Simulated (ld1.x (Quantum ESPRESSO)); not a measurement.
Building the PAW potential for samarium (LDA (PZ), scalar-relativistic).

- Element: Sm (Z = 62)
- Generator: ld1.x (Quantum ESPRESSO) 7.5
- Type: PAW
- Functional: LDA (PZ)
- Relativity: scalar-relativistic
- Frozen core: [Kr] 4d10
- Valence charge: 16
- Reference configuration: 4f6 5s2 5p6 5d0 6s1.5 6p0.5
- Partial waves: 5s (bound): rcut 2.00, rcutus 2.65 bohr; 6s (bound): rcut 2.00, rcutus 2.65 bohr; 5p (bound): rcut 2.40, rcutus 2.60 bohr; 6p (bound): rcut 2.40, rcutus 2.60 bohr; 5d (bound, empty): rcut 3.00, rcutus 4.20 bohr; 5d channel at 0.2 Ry: rcut 3.00, rcutus 4.20 bohr; 4f (bound): rcut 1.20, rcutus 1.55 bohr; 4f channel at 4.65 Ry: rcut 1.20, rcutus 1.55 bohr
- Local potential: all-electron potential smoothed inside 1.25 bohr (lloc = -1)
- Core correction: Bessel-smoothed model core inside 1.45 bohr
- Augmentation charge: BESSEL, radius 1.25 bohr

All-electron outer shells of the reference configuration (LDA (PZ), scalar-relativistic, ld1.x):

| shell | level (eV) | outermost node (bohr) | outermost maximum (bohr) |
| --- | --- | --- | --- |
| 4p | -247.58 | 0.30 | 0.56 |
| 4d | -129.33 | 0.28 | 0.59 |
| 5s | -44.07 | 0.69 | 1.27 |
| 5p | -23.99 | 0.74 | 1.43 |
| 6s | -4.12 | 1.70 | 3.57 |
| 4f | -3.33 | – | 0.61 |
| 5d | -2.35 | 0.84 | 2.17 |
| 6p | -1.57 | 2.05 | 4.88 |

Results:

- Configuration tests: test run stopped at test 5 of 9 (negative rho)
- Lowest eigenvalue of the overlap operator: -1.50 (d channel); it is negative, so in a basis up to 400 Ry S is not positive definite and the file is unfit for use

The ghost test of this file was not conclusive. Its overlap operator is not positive definite in a basis up to 400 Ry (lowest eigenvalue s -0.10, p -0.32, d -1.50), so the file is unfit for use: the generalised eigenproblem breaks down once the basis is large enough, and its test numbers describe a broken file.

Generation and tests took about 2.4 s on one core of a shared server CPU.
